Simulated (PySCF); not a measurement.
Two species compared at the same levels of theory.

First species: C5H5N3S.
Numbering: `[N:1]#[C:2][CH2:3][CH2:4][c:5]1[n:6][cH:7][n:8][s:9]1` (hydrogens: H10, H11 on C3; H12, H13 on C4; H14 on C7)

Cartesian coordinates in Å at the PBE0-D3(BJ)/def2-SVP level; atoms count from 1:
```xyz
14
C5H5N3S angstrom
N     -1.510    2.620    0.764
C     -1.622    1.483    0.585
C     -1.742    0.055    0.318
C     -0.832   -0.407   -0.826
C      0.611   -0.290   -0.461
N      1.143   -0.864    0.586
C      2.463   -0.544    0.643
N      2.985    0.229   -0.276
S      1.776    0.634   -1.330
H     -2.794   -0.169    0.082
H     -1.480   -0.499    1.234
H     -1.049   -1.467   -1.032
H     -1.046    0.157   -1.745
H      3.091   -0.929    1.450
```

Second species: C₃H₃FO₃.
SMILES: `O=C1OC[C@H](F)O1`

Levels: PBE0/def2-SVPD for dipole moment, HOMO energy, LUMO energy, HOMO–LUMO gap, static isotropic polarisability and electronic spatial extent ⟨r²⟩ about the centre of nuclear charge; TDDFT PBE0/def2-SVPD for lowest singlet excitation; PBE0-D3(BJ)/def2-SVP for rotational constant A and rotational constant C. Geometries: PBE0-D3(BJ)/def2-SVP. All species are isolated and taken at one optimised geometry, non-relativistic unless stated. Electronic properties by PySCF.

Dipoles, sizes and rotational constants follow the conformer. The torsions of the flexible species, by atom-mapped SMILES:
- `[N:1]#[C:2][CH2:3][CH2:4][c:5]1[n:6][cH:7][n:8][s:9]1`: C2–C3–C4–C5 67°, C3–C4–C5–N6 56°

```
                                                         property    column X   column Y
                                                    dipole moment      4.38 D     4.85 D
                                                      HOMO energy    -8.25 eV   -9.24 eV
                                                      LUMO energy    -1.63 eV    0.17 eV
                                                    HOMO–LUMO gap     6.62 eV    9.41 eV
                                        lowest singlet excitation     5.23 eV    7.12 eV
                                  static isotropic polarisability     88.6 au    44.7 au
electronic spatial extent ⟨r²⟩ about the centre of nuclear charge  1358 bohr²  604 bohr²
                                            rotational constant A   2.648 GHz  5.598 GHz
                                            rotational constant C   0.895 GHz  1.968 GHz
```

Task: Which column belongs to which species?

Result: Column X is the first species and column Y the second. The first has 14 atoms and 72 electrons, the second 10 and 54.

Task: How does each property change from the first species to the second?

Result: dipole moment +0.47 D; HOMO energy -0.99 eV; LUMO energy +1.80 eV; HOMO–LUMO gap +2.79 eV; lowest singlet excitation +1.89 eV; static isotropic polarisability -43.9 au; electronic spatial extent ⟨r²⟩ about the centre of nuclear charge -754 bohr²; rotational constant A +2.950 GHz; rotational constant C +1.073 GHz.

On the first: The polarisability is 13.12 Å³ as a volume (1 au = 0.148185 Å³), or 1.23 au for each of the 72 electrons. In atomic units the dipole is 1.72 e·bohr (1 au = 2.5417 D).

On the second: A dipole of 4.85 D is allowed in C1, and pure rotational transitions are dipole-allowed. The dipole equals about 16.2 × 10⁻³⁰ C·m (1 D = 3.33564 × 10⁻³⁰ C·m).

Wall times with 10 to 14 atoms in the input: PBE0-D3(BJ)/def2-SVP geometry optimisation (2 runs), 51 to 85 s each; TDDFT PBE0/def2-SVPD (2 runs), 50 s to 2.1 min each. They ran on one thread of Intel Xeon Platinum 8488C (where recorded). This isn't a like-for-like benchmark. Some hosts were shared with other jobs.
